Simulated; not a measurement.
CH5BF2Si, SMILES `CB(F)[SiH2]F`, relaxed with RKS PBE-D4/def2-SVP from a rough embedded geometry. The force threshold is 0.03 eV/Å; the program also tests the step.

Charge 0, multiplicity 1.

Start:

```xyz
10

C    -1.313   -0.239   -0.811
B     0.224   -0.420   -0.520
F     0.974   -1.203   -1.429
Si    1.166    0.358    0.993
F     0.945    2.075    0.916
H    -1.632   -0.725   -1.668
H    -1.874   -0.598    0.099
H    -1.484    0.882   -0.887
H     0.470   -0.137    2.280
H     2.523    0.006    1.026
```

```csv
step,energy (eV),largest force (eV/Å),largest move (Å)
1,-15088.4682,3.328,0.000
2,-15088.8670,1.496,0.129
3,-15088.9604,0.338,0.200
4,-15088.9782,0.162,0.089
5,-15088.9848,0.056,0.040
6,-15088.9881,0.088,0.058
7,-15088.9940,0.217,0.161
8,-15088.9983,0.119,0.038
9,-15089.0045,0.131,0.118
10,-15089.0072,0.157,0.078
11,-15089.0088,0.145,0.078
12 (rejected),-15089.0080,0.150,0.082
13,-15089.0101,0.096,0.040
14,-15089.0105,0.047,0.028
15,-15089.0106,0.011,0.018
```

End:

```xyz
10

C    -1.243   -0.090   -0.962
B     0.113   -0.625   -0.403
F     0.608   -1.794   -0.846
Si    1.166    0.357    1.050
F     0.425    1.814    1.298
H    -1.518   -0.504   -1.953
H    -2.029   -0.415   -0.238
H    -1.292    1.017   -0.970
H     1.173   -0.385    2.364
H     2.598    0.625    0.660
```

Hardware: 4 threads of an Intel Xeon Platinum 8488C on a shared host. Wall time 15 s, peak host memory 0.18 GiB.
